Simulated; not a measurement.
The lawrencium ion Lr22+, 81 electrons, occupied as [Hg] 5f1. All-electron calculation, Dirac Kohn-Sham, BLYP, spin-unpolarised, spherical densities, finite nucleus; open shells fill j = l - 1/2 first; Fermi nuclear charge, rms radius 5.95 fm (estimated from 0.836 A^(1/3) + 0.57 fm). Program: a radial shooting solver on a logarithmic mesh with Libxc functionals.

Spin-orbit splittings of the eigenvalues, e(l+1/2) - e(l-1/2), with zeta = 2 splitting/(2l+1) and mean radii in bohr:

[
 {"shell": "2p", "occ.": "6", "splitting (eV)": "6831", "zeta (eV)": "4554", "<r> j=l-1/2": "0.03733", "<r> j=l+1/2": "0.04918"},
 {"shell": "3p", "occ.": "6", "splitting (eV)": "1620", "zeta (eV)": "1080", "<r> j=l-1/2": "0.1149", "<r> j=l+1/2": "0.1360"},
 {"shell": "3d", "occ.": "10", "splitting (eV)": "303.6", "zeta (eV)": "121.4", "<r> j=l-1/2": "0.1165", "<r> j=l+1/2": "0.1225"},
 {"shell": "4p", "occ.": "6", "splitting (eV)": "448.3", "zeta (eV)": "298.9", "<r> j=l-1/2": "0.2614", "<r> j=l+1/2": "0.3009"},
 {"shell": "4d", "occ.": "10", "splitting (eV)": "78.38", "zeta (eV)": "31.35", "<r> j=l-1/2": "0.2934", "<r> j=l+1/2": "0.3045"},
 {"shell": "4f", "occ.": "14", "splitting (eV)": "22.34", "zeta (eV)": "6.382", "<r> j=l-1/2": "0.2849", "<r> j=l+1/2": "0.2901"},
 {"shell": "5p", "occ.": "6", "splitting (eV)": "127.9", "zeta (eV)": "85.28", "<r> j=l-1/2": "0.5363", "<r> j=l+1/2": "0.6068"},
 {"shell": "5d", "occ.": "10", "splitting (eV)": "20.71", "zeta (eV)": "8.285", "<r> j=l-1/2": "0.6386", "<r> j=l+1/2": "0.6581"},
 {"shell": "5f", "occ.": "1", "splitting (eV)": "4.914", "zeta (eV)": "1.404", "<r> j=l-1/2": "0.7231", "<r> j=l+1/2": "0.7319"}
]

The run behind this took 0.19 s of wall time on one thread (processor not recorded).
